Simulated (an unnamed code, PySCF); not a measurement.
System: CH3AlF (charge +1, singlet). 
Coordinates optimised at B3LYP-D3(BJ)/def2-TZVP (unnamed code):
```
C
H 1 1.0918
H 1 1.0918 2 110.24
H 1 1.0918 2 110.24 3 -121.93
Al 1 1.9125 2 108.69 4 -119.03
F 5 1.6058 2 155.43 1 180.00
```
Charge +1, spin multiplicity 1.

Quantity: vertical ionisation energy (to the doublet state of charge +2; each state is the SCF solution reached for its spin), in eV. Conventions: valence correlation only, UHF/UKS for unpaired electrons, spin-orbit terms neglected. Non-relativistic. Basis-set limits of correlation are two-point, X^-3; Hartree-Fock from the larger set.

```json
[
 {"level": "HF/aug-cc-pV(D+d)Z", "program": "unnamed code", "vertical ionisation energy (eV)": "17.78"},
 {"level": "HF/aug-cc-pV(T+d)Z", "program": "unnamed code", "vertical ionisation energy (eV)": "17.64"},
 {"level": "HF/aug-cc-pV(Q+d)Z", "program": "unnamed code", "vertical ionisation energy (eV)": "17.63"},
 {"level": "SVWN5/def2-TZVPD", "program": "unnamed code", "vertical ionisation energy (eV)": "18.88"},
 {"level": "PBE/def2-TZVPD", "program": "unnamed code", "vertical ionisation energy (eV)": "18.60"},
 {"level": "r2SCAN/def2-TZVPD", "program": "unnamed code", "vertical ionisation energy (eV)": "18.52"},
 {"level": "B3LYP/def2-TZVPD", "program": "unnamed code", "vertical ionisation energy (eV)": "18.79"},
 {"level": "PBE0/def2-TZVPD", "program": "unnamed code", "vertical ionisation energy (eV)": "18.71"},
 {"level": "BHLYP/def2-TZVPD", "program": "unnamed code", "vertical ionisation energy (eV)": "18.71"},
 {"level": "M06-2X/def2-TZVPD", "program": "PySCF", "vertical ionisation energy (eV)": "18.98"},
 {"level": "wB97M-V/def2-TZVPD", "program": "unnamed code", "vertical ionisation energy (eV)": "18.82"},
 {"level": "wB97X-V/def2-TZVPD", "program": "unnamed code", "vertical ionisation energy (eV)": "18.76"},
 {"level": "B2PLYP/def2-TZVPD", "program": "unnamed code", "vertical ionisation energy (eV)": "18.72"},
 {"level": "MP2/aug-cc-pV(D+d)Z", "program": "unnamed code", "vertical ionisation energy (eV)": "18.72"},
 {"level": "RI-MP2/aug-cc-pV(T+d)Z", "program": "unnamed code", "vertical ionisation energy (eV)": "18.74"},
 {"level": "RI-MP2/aug-cc-pV(Q+d)Z", "program": "unnamed code", "vertical ionisation energy (eV)": "18.78"},
 {"level": "RI-MP2/CBS(aug-cc-pV(T+d)Z,aug-cc-pV(Q+d)Z)", "program": "unnamed code", "vertical ionisation energy (eV)": "18.82"},
 {"level": "SCS-MP2/aug-cc-pV(D+d)Z", "program": "unnamed code", "vertical ionisation energy (eV)": "18.70"},
 {"level": "CCSD/aug-cc-pV(D+d)Z", "program": "unnamed code", "vertical ionisation energy (eV)": "18.69"},
 {"level": "CCSD(T)/aug-cc-pV(D+d)Z", "program": "unnamed code", "vertical ionisation energy (eV)": "18.73"}
]
```

For comparison, minus the highest occupied orbital energy (PySCF): 14.87 eV at TPSS/def2-TZVPD, 15.37 eV at TPSSh/def2-TZVPD, 17.39 eV at M06-2X/def2-TZVPD.
